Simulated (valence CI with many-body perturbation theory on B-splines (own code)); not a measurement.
Energy levels of Th18+

Computed by relativistic CI+MBPT: four valence electrons over a frozen Dirac-Fock core [Xe] 4f14, radial functions for each j: 9 s, 9 p, 10 d, 8 f, 5 g, 3 h, 1 i, with the one-electron correlation potential Σ1 (screened to all orders), the two-electron term Σ2, the three-electron term Σ3, Breit, model QED; selected single and double excitations, second order for the rest (own B-spline code, finite nucleus).

No measured levels were compared; by estimate terms of the open shell hold to 2 to 4 % of their energy, and close levels can change places. The list stops below the first excitations out of the core. Only levels of the ground parity were solved; by the run's estimate the other parity begins above the list, which can be wrong where configurations are misplaced.

Levels 1 to 34 of 34, with energies above the lowest level, (5d3/2^4) J=0. "Leading %" is the weight of the configuration and term that name the level; weights of strongly mixed levels are sums over their largest components and can fall short. In the jj column 3d3/2^4 stands for four electrons in 3d with j = 3/2.

| No. | Configuration | Term | J | E (cm⁻¹) | Leading % | Leading jj | Second component |
| --- | --- | --- | --- | --- | --- | --- | --- |
| 1 | 5d4 | 3P | 0 | 0 | 57 | 5d3/2^4 (97 %) | 32 % 5d4 5D |
| 2 | 5d4 | 5D | 1 | 53225 | 64 | 5d3/2^3 5d5/2 (97 %) | 36 % 5d4 3P |
| 3 | 5d4 | 5D | 2 | 74141 | 50 | 5d3/2^3 5d5/2 (84 %) | 14 % 5d4 3D |
| 4 | 5d4 | 3F | 4 | 74615 | 29 | 5d3/2^3 5d5/2 (97 %) | 23 % 5d4 3H |
| 5 | 5d4 | 5D | 3 | 80631 | 28 | 5d3/2^3 5d5/2 (88 %) | 27 % 5d4 3F |
| 6 | 5d4 | 5D | 0 | 122370 | 63 | 5d3/2^2 5d5/2^2 (95 %) | 20 % 5d4 1S |
| 7 | 5d4 | 5D | 2 | 125740 | 39 | 5d3/2^2 5d5/2^2 (87 %) | 23 % 5d4 3F |
| 8 | 5d4 | 5D | 4 | 127320 | 40 | 5d3/2^2 5d5/2^2 (95 %) | 40 % 5d4 3H |
| 9 | 5d4 | 5D | 3 | 129530 | 46 | 5d3/2^2 5d5/2^2 (87 %) | 38 % 5d4 3G |
| 10 | 5d4 | 3H | 5 | 137800 | 68 | 5d3/2^2 5d5/2^2 (99 %) | 32 % 5d4 3G |
| 11 | 5d4 | 3P | 1 | 142430 | 46 | 5d3/2^2 5d5/2^2 (93 %) | 36 % 5d4 3D |
| 12 | 5d4 | 3H | 6 | 143820 | 51 | 5d3/2^2 5d5/2^2 (98 %) | 49 % 5d4 1I |
| 13 | 5d4 | 3F | 3 | 150220 | 44 | 5d3/2^2 5d5/2^2 (94 %) | 28 % 5d4 3D |
| 14 | 5d4 | 3G | 4 | 150840 | 57 | 5d3/2^2 5d5/2^2 (97 %) | 36 % 5d4 1G |
| 15 | 5d4 | 3D | 2 | 152270 | 33 | 5d3/2^2 5d5/2^2 (95 %) | 31 % 5d4 3F |
| 16 | 5d4 | 3F | 2 | 172460 | 46 | 5d3/2^2 5d5/2^2 (93 %) | 30 % 5d4 3P |
| 17 | 5d4 | 3F | 4 | 177660 | 62 | 5d3/2^2 5d5/2^2 (83 %) | 18 % 5d4 1G |
| 18 | 5d4 | 3P | 2 | 196100 | 40 | 5d3/2^2 5d5/2^2 (87 %) | 32 % 5d4 1D |
| 19 | 5d4 | 1G | 4 | 199650 | 29 | 5d3/2 5d5/2^3 (82 %) | 25 % 5d4 5D |
| 20 | 5d4 | 3F | 3 | 199680 | 45 | 5d3/2 5d5/2^3 (94 %) | 24 % 5d4 5D |
| 21 | 5d4 | 3D | 1 | 207610 | 57 | 5d3/2 5d5/2^3 (95 %) | 26 % 5d4 3P |
| 22 | 5d4 | 3G | 5 | 209340 | 68 | 5d3/2 5d5/2^3 (99 %) | 32 % 5d4 3H |
| 23 | 5d4 | 1I | 6 | 211700 | 50 | 5d3/2 5d5/2^3 (98 %) | 49 % 5d4 3H |
| 24 | 5d4 | 3P | 0 | 213500 | 62 | 5d3/2^2 5d5/2^2 (52 %) | 37 % 5d4 1S |
| 25 | 5d4 | 3F | 2 | 222110 | 50 | 5d3/2 5d5/2^3 (89 %) | 38 % 5d4 3P |
| 26 | 5d4 | 1F | 3 | 225480 | 36 | 5d3/2 5d5/2^3 (97 %) | 35 % 5d4 3D |
| 27 | 5d4 | 1S | 0 | 242400 | 75 | 5d3/2 5d5/2^3 (44 %) | 21 % 5d4 3P |
| 28 | 5d4 | 3P | 1 | 246810 | 91 | 5d3/2 5d5/2^3 (97 %) | 6 % 5d4 3D |
| 29 | 5d4 | 3F | 3 | 247100 | 66 | 5d3/2 5d5/2^3 (99 %) | 30 % 5d4 1F |
| 30 | 5d4 | 1G | 4 | 250510 | 71 | 5d3/2 5d5/2^3 (94 %) | 20 % 5d4 3F |
| 31 | 5d4 | 1D | 2 | 255230 | 64 | 5d3/2 5d5/2^3 (77 %) | 26 % 5d4 3P |
| 32 | 5d4 | 3F | 4 | 282750 | 49 | 5d5/2^4 (95 %) | 22 % 5d4 1G |
| 33 | 5d4 | 1D | 2 | 300230 | 42 | 5d5/2^4 (84 %) | 23 % 5d4 3D |
| 34 | 5d4 | 1S | 0 | 342090 | 55 | 5d5/2^4 (84 %) | 43 % 5d4 3P |

The ionisation energy to 5d3 4F_3/2 of the next ion comes out as 425.65 eV (NIST: 424 ± 3 eV (theoretical)). All 34 levels together are meant to be complete up to 575300 cm⁻¹.

Timing: the calculation behind this took 2.9 min on one thread of Arm Neoverse V1. The host was shared with other jobs, which can slow a run.
